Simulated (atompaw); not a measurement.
# Building the PAW (atompaw) potential for Np (PBE, scalar-relativistic).

```
Element                 : Np (Z = 93)
Generator               : atompaw 4.2.0.5
Type                    : PAW
Functional              : PBE
Relativity              : scalar-relativistic
Frozen core             : [Rn]
Valence charge          : 7
Reference configuration : 5f4 6d1 7s2 7p0
Partial waves           : 7s (bound): rc 2.98 bohr; 7s channel at 0.3 Ry: rc 2.98 bohr; 7p (bound, empty): rc 2.98 bohr; 7p channel at 0.5 Ry: rc 2.98 bohr; 6d (bound): rc 2.98 bohr; 6d channel at 0.35 Ry: rc 2.98 bohr; 5f (bound): rc 2.98 bohr; 5f channel at 2.5 Ry: rc 1.40 bohr
Local potential         : bessel scheme, radius 2.08 bohr
Core correction         : smooth core density matched at 2.08 bohr
Augmentation charge     : gaussian compensation charge, radius 2.48 bohr; PAW radius 2.98 bohr; waves and projectors: custom polynom vanderbiltortho
```

All-electron outer shells of the reference configuration (PBE, scalar-relativistic, ld1.x):

```tsv
shell	level (eV)	outermost node (bohr)	outermost maximum (bohr)
6s	-49.96	0.76	1.32
6p	-23.99	0.87	1.58
7s	-4.30	1.71	3.42
5f	-4.27	0.43	1.02
6d	-2.26	1.05	2.35
7p	-1.14	2.17	4.92
```

Results:

- Cutoffs needed: 15 Ry and 25 Ry (the cutoffs (Ry, on a coarse ladder) from which the occupation-weighted sum of valence levels, in a spherical-Bessel basis at the reference potential, stays within 10 and 1 mRy of its value at 400 Ry)
- Ghost test: ghost states, extra bound levels that the all-electron valence spectrum of the same l lacks: s at -56.8 eV, p at -24.0 eV; a true bound ghost makes a file unfit for plane-wave use (spherical-Bessel basis up to 400 Ry, 20 bohr box)
- Lowest eigenvalue of the overlap operator: 0.38 (s channel)
- Overlap eigenvalues printed by atompaw (projector basis): 0.259, 0.945, 2.8, 12.9, 262, 532, 572, 572
- Share of each valence orbital outside the PAW sphere: 7s 77 %, 7p 95 %, 6d 49 %, 5f 3 %

Generation and tests took about 16 s on one core of a shared server CPU.
